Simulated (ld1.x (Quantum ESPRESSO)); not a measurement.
**scandium: RRKJ pseudisation with PBE, scalar-relativistic reference atom.**

ld1.x (Quantum ESPRESSO) 7.5 input, shortened:

```
&input
   title='Sc', zed=21., rel=1, dft='PBE', iswitch=3,
   config='[Ar] 3d1 4s2 4p0'
 /
 &inputp
   pseudotype=2, tm=.false., lloc=-1, rcloc=3.70,
   nlcc=.true.
 /
3
4S  1  0   2.00   0.00  2.55  2.55  0.0
4P  2  1   0.00   0.00  4.20  4.20  0.0
3D  3  2   1.00   0.00  2.95  2.95  0.0
 &test
   configts(1)='3d1 4s2 4p0'
 /
```

Problem. Is a potential produced?

Solution. No. ld1.x (Quantum ESPRESSO) 7.5 stopped with "compute_chi: n is too large": the Bessel-function wave could not be built (negative determinant in compute_phi), and the routine for χ then failed on it.

Run time: the run behind this lasted 0.09 s of wall time on one thread (processor not recorded).
